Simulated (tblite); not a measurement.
Species: C5H11FGeSi2.
Numbering: `[CH:1]#[C:2][Si@@H:3]1[CH2:4][Si@@H:5]([CH2:6][F:7])[CH2:8][GeH2:9]1` (hydrogens: H10 on C1; H11 on Si3; H12, H13 on C4; H14 on Si5; H15, H16 on C6; H17, H18 on C8; H19, H20 on Ge9)

Computed with GFN2-xTB (tblite), gas phase: L-BFGS steps from a force-field or distance-geometry start until the largest atomic force falls under 0.01 eV/Å.

Geometry at step 3:
```
atom  x, y, z in Å
C1      3.8999    0.5132   -1.5573
C2      2.9292    0.2204   -0.9074
Si3     1.4794   -0.2245    0.1219
C4      0.1765   -1.0806   -0.9657
Si5    -1.5172   -0.4689   -0.4007
C6     -1.9736   -1.3686    1.2159
F7     -2.0513   -2.7235    0.9557
C8     -1.3941    1.3791   -0.0012
Ge9     0.3919    1.6854    0.8153
H10     4.7348    0.7724   -2.1304
H11     1.8306   -1.0658    1.2570
H12     0.2583   -2.1551   -0.8771
H13     0.3124   -0.7770   -2.0007
H14    -2.5292   -0.7306   -1.4041
H15    -1.2133   -1.2055    1.9779
H16    -2.9413   -1.0308    1.5766
H17    -2.1861    1.6882    0.6659
H18    -1.4560    1.9180   -0.9390
H19     0.2446    1.7033    2.3311
H20     0.9994    2.9615    0.2631
```

Question: What forces act on the atoms?

Answer: 
| atom | Fx (eV/Å) | Fy (eV/Å) | Fz (eV/Å) |
| --- | --- | --- | --- |
| C1 | -0.314 | -0.098 | 0.204 |
| C2 | 0.555 | -0.033 | -0.262 |
| Si3 | 0.096 | -0.110 | 0.032 |
| C4 | 0.021 | 0.202 | 0.101 |
| Si5 | -0.110 | 0.041 | -0.031 |
| C6 | 0.077 | 0.117 | -0.347 |
| F7 | -0.046 | 0.076 | 0.256 |
| C8 | 0.268 | -0.116 | 0.116 |
| Ge9 | 0.013 | -0.031 | -0.020 |
| H10 | 0.215 | 0.088 | -0.163 |
| H11 | 0.192 | -0.242 | 0.136 |
| H12 | 0.003 | -0.158 | -0.235 |
| H13 | 0.099 | -0.228 | -0.064 |
| H14 | -0.347 | -0.085 | -0.283 |
| H15 | -0.020 | -0.184 | 0.217 |
| H16 | -0.121 | -0.194 | 0.209 |
| H17 | -0.223 | 0.207 | -0.088 |
| H18 | -0.161 | 0.225 | 0.028 |
| H19 | -0.015 | 0.387 | -0.178 |
| H20 | -0.181 | 0.135 | 0.372 |

The largest, 0.61 eV/Å, acts on C2; the rms over all components is 0.192 eV/Å. The forces sum to zero within rounding, as they must for an isolated molecule in no field.

Question: Give the force on C2 in Eh/bohr and in nN.

Answer: 0.615 eV/Å ÷ 51.422 = 0.01195 Eh/bohr, and 0.615 eV/Å × 1.602 = 0.98 nN.

Question: How far is this geometry from the end of the optimisation?

Answer: 0.184 eV above it, and 0.122 Å rms away after alignment. The bonds farthest from their final lengths, with half the difference of the two atoms' forces along the bond (positive lengthens):

```tsv
bond	now (Å)	final (Å)	force along bond (eV/Å)
Si3–Ge9	2.305	2.357	+0.04
Si5–H14	1.449	1.471	+0.18
C4–Si5	1.887	1.907	+0.01
C2–Si3	1.833	1.851	+0.27
Si3–C4	1.901	1.917	-0.06
Si3–H11	1.456	1.471	+0.09
```

The angle farthest from its final value is H19–Ge9–H20, 113.0° against 101.9°.

Of the 6 listed bonds off by 0.010 Å or more, this force points towards the final length in 5.

The cost below is that of the whole relaxation. On one thread, Arm Neoverse N1 (aarch64), no GPU, shared host, this took 1.4 s wall.
